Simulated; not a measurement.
Several starts with the same atoms were relaxed. [W(O)2F]+, drawn as [O]=[W+](=[O])[F]. Multiplicity 1 throughout.

Atoms are numbered as in this geometry, which each start damages in one way:

```xyz
4

W      0.1650     0.3498     0.2573
O      1.4946    -0.3958    -0.5853
O     -0.5936    -0.7946     1.3288
F     -1.0659     0.8405    -1.0008
```
Charge +1, spin multiplicity 1.

Level of theory: PBE0/def2-TZVP with def2 ECPs, restricted as run.

```
                              start  first stationary point                          final structure  point group  ΔE (kcal/mol)
-  --------------------------------  ----------------------  ---------------------------------------  -----------  -------------
A  positions of W1 and O3 exchanged                 minimum  formed O–O (bonds: 1 F–W, 1 O–O, 2 O–W)           Cs          113.3
B     bond W1-F4 stretched by 1.4 A                 minimum                               same bonds           Cs            0.0
C    all coordinates scaled by 0.88                 minimum                               same bonds           Cs            0.0
D     bond W1-O3 stretched by 0.5 A                 minimum                               same bonds           Cs            0.0
```

ΔE is the electronic energy of the final structure above the lowest one found. Bonds are judged by distance (1.2 times the sum of covalent radii, 1.32 for bridging hydrogen, 1.5 where pieces are held stiffly; atoms across a flat four-ring of two O, N, S or halogen bridges, and doubly bridged s-block atoms, are not joined). These are local relaxations, not a global search.
Spin–orbit coupling is left out, which matters for heavy atoms.
